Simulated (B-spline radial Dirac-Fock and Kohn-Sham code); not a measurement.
**Radiative decay of the 2p3/2 hole in Md³⁺**

System: mendelevium as Md³⁺, [Rn] 5f12.

Input of the calculation (task.json; shells as n, l, electrons):

```json
{"items": [{
  "Z": 101,
  "q": 3,
  "cfg": [[1, 0, 2], [2, 0, 2], [2, 1, 6], [3, 0, 2], [3, 1, 6], [3, 2, 10], [4, 0, 2], [4, 1, 6], [4, 2, 10], [4, 3, 14], [5, 0, 2], [5, 1, 6], [5, 2, 10], [5, 3, 12], [6, 0, 2], [6, 1, 6]],
  "A": 258,
  "rrms": 5.8921,
  "do": ["binding", "quiet", "decay"],
  "holes": ["K", "L1", "L2", "L3", "M1", "M2", "M3", "M4", "M5", "N1", "N2", "N3", "N4", "N5", "N6", "N7"]
}]}
```

Command: `python xray_run.py task.json out`

The computed values come from an atomic code on a B-spline grid: one-electron (LDA, Dirac) transition rates at Dirac-Fock energies.

```tsv
line	multipole	energy (eV)	width (meV)	share (%)
Lℓ	E1	13908.7	285	5.16
L3-M2	E2	14346.3	3.83	0.0692
L3-M3	E2	15792.7	3.55	0.0642
Lα2	E1	16463.7	414	7.49
Lα1	E1	16736.4	3630	65.7
Lβ6	E1	19325.3	74.1	1.34
Lβ15	E1	20245.5	86.0	1.56
Lβ2	E1	20315.7	800	14.5
L3-N6	E2	–	1.57	0.0284
L3-N7	E2	–	8.56	0.155
Lβ7	E1	20880.2	20.5	0.372
L3-O4	E1	21195.6	18.5	0.336
Lβ5	E1	21210.9	172	3.12
L3-P1	E1	21291.9	4.24	0.0767
L3-O7	E2	21353.7	1.09	0.0197
```

The listed lines hold 100.0 % of the radiative rate. A dash stands for an energy that rests on an unreliable hole state. The radiative width is 5.53 eV in the length form and 5.61 eV in the velocity form; the two differ because the transition energies are not eigenvalue differences of the potential that gave the orbitals.
